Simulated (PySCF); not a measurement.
From one molecule to another.

First species: C2H7NOSi.
Numbering: `[CH3:1][O:2]/[CH:3]=[N:4]\[SiH3:5]` (hydrogens: H6, H7, H8 on C1; H9 on C3; H10, H11, H12 on Si5)

Second species: C2H7NOSi.
SMILES: `C=N[SiH2]OC`

Levels: CAM-B3LYP/def2-SVPD for dipole moment, HOMO energy, LUMO energy, HOMO–LUMO gap, static isotropic polarisability and electronic spatial extent ⟨r²⟩ about the centre of nuclear charge; TDDFT CAM-B3LYP/def2-SVPD for lowest singlet excitation; TDA CAM-B3LYP/def2-SVPD for lowest triplet excitation (Tamm–Dancoff); ΔSCF CAM-B3LYP/def2-SVPD for vertical ionisation energy; PBE0-D3(BJ)/def2-SVP for rotational constant A and rotational constant C. Geometries: PBE0-D3(BJ)/def2-SVP. All species are isolated and taken at one optimised geometry, non-relativistic unless stated. Electronic properties by PySCF.

The conformers computed, where there is a choice (atom-mapped SMILES and torsion angles):
- `[CH3:1][O:2]/[CH:3]=[N:4]\[SiH3:5]`: C1–O2–C3–N4 0°
- `[CH2:1]=[N:2][SiH2:3][O:4][CH3:5]`: C1–N2–Si3–O4 126°, N2–Si3–O4–C5 58°

Values for the first species:

| Item | Value |
| --- | --- |
| Dipole moment | 1.61 D |
| HOMO energy | -8.61 eV |
| LUMO energy | 0.94 eV |
| HOMO–LUMO gap | 9.55 eV |
| Lowest singlet excitation | 5.01 eV |
| Lowest triplet excitation (Tamm–Dancoff) | 4.58 eV |
| Static isotropic polarisability | 65.5 au |
| Vertical ionisation energy | 9.35 eV |
| Electronic spatial extent ⟨r²⟩ about the centre of nuclear charge | 643 bohr² |
| Rotational constant A | 8.318 GHz |
| Rotational constant C | 1.931 GHz |

Task: Estimate the same properties for the second species, and the change in each.

Result: 
```json
{"property": "dipole moment", "first": "1.61 D", "second": "1.12 D", "second less first": "-0.49 D"}
{"property": "HOMO energy", "first": "-8.61 eV", "second": "-8.62 eV", "second less first": "-0.01 eV"}
{"property": "LUMO energy", "first": "0.94 eV", "second": "0.11 eV", "second less first": "-0.83 eV"}
{"property": "HOMO–LUMO gap", "first": "9.55 eV", "second": "8.73 eV", "second less first": "-0.82 eV"}
{"property": "lowest singlet excitation", "first": "5.01 eV", "second": "4.06 eV", "second less first": "-0.95 eV"}
{"property": "lowest triplet excitation (Tamm–Dancoff)", "first": "4.58 eV", "second": "3.45 eV", "second less first": "-1.13 eV"}
{"property": "static isotropic polarisability", "first": "65.5 au", "second": "62.9 au", "second less first": "-2.6 au"}
{"property": "vertical ionisation energy", "first": "9.35 eV", "second": "9.47 eV", "second less first": "+0.12 eV"}
{"property": "electronic spatial extent ⟨r²⟩ about the centre of nuclear charge", "first": "643 bohr²", "second": "644 bohr²", "second less first": "+1 bohr²"}
{"property": "rotational constant A", "first": "8.318 GHz", "second": "8.899 GHz", "second less first": "+0.581 GHz"}
{"property": "rotational constant C", "first": "1.931 GHz", "second": "2.014 GHz", "second less first": "+0.083 GHz"}
```

On the first: In wavenumbers S1 is 40400 cm⁻¹ (1 eV = 8065.54 cm⁻¹). A dipole of 1.61 D is allowed in Cs, and pure rotational transitions are dipole-allowed.

On the second: In wavenumbers S1 is 32700 cm⁻¹ (1 eV = 8065.54 cm⁻¹). The dipole matches unit charges of opposite sign 0.23 Å apart (1 e·Å = 4.8032 D).

Wall times with 12 atoms in the input: PBE0-D3(BJ)/def2-SVP geometry optimisation (2 runs), 26 to 34 s each; TDDFT CAM-B3LYP/def2-SVPD (2 runs), 67 to 91 s each. They ran on one thread (processor not recorded). This isn't a like-for-like benchmark.
